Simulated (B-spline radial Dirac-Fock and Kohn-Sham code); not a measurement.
**Photoelectron lines of Rn⁵⁺ at 845 eV**

System: Rn⁵⁺, configuration [Xe] 4f14 5d10 6s2 6p1.

Calculated with a radial atomic solver, using a relativistic central-field model (Hartree-Slater potential of the initial state, Latter tail, multipole expansion of the photon field, Dirac-Fock thresholds). The asymmetry parameter β is from the dipole term alone. Kinetic energies are from the vacuum level. Open shells are spread statistically over j, without multiplet splitting.

The last column is dσ/dΩ = σ/(4π) · [1 + β P₂(cos θ)] at θ = 90° from the polarisation vector of linearly polarised light.

```
  subshell  electrons  binding (eV)  kinetic (eV)  σ (kb)      β  dσ/dΩ (kb/sr)
N4 (4d3/2)          4         631.4         213.6     228  -0.13           19.3
N5 (4d5/2)          6         602.1         242.9     372   0.24           26.1
N6 (4f5/2)          6         296.3         548.7     796   0.72           40.6
N7 (4f7/2)          8         289.5         555.5       ?      ?              ?
   O1 (5s)          2         281.3         563.7    19.5   1.68          0.245
O2 (5p1/2)          2         227.1         617.9    15.4   1.06          0.573
O3 (5p3/2)          4         194.4         650.6    53.5   1.09           1.93
O4 (5d3/2)          4         113.5         731.5    48.5   0.76           2.39
O5 (5d5/2)          6         109.1         735.9    73.9   1.03           2.86
   P1 (6s)          2         77.03         768.0    4.37   1.73         0.0477
P2 (6p1/2)       0.33         64.17         780.8   0.521   1.22         0.0162
P3 (6p3/2)       0.67         58.54         786.5    1.68   1.20         0.0537
```

Q: What are σ and β for N7 (4f7/2)?

A: σ = 1030 kb, the largest of all subshells and 39 % of the total, and β = 0.75, which gives dσ/dΩ = 51.5 kb/sr.

Run: 6.9 s of CPU time on 1 thread of Intel(R) Xeon(R) Platinum 8488C (shared host), peak memory 0.44 GiB.
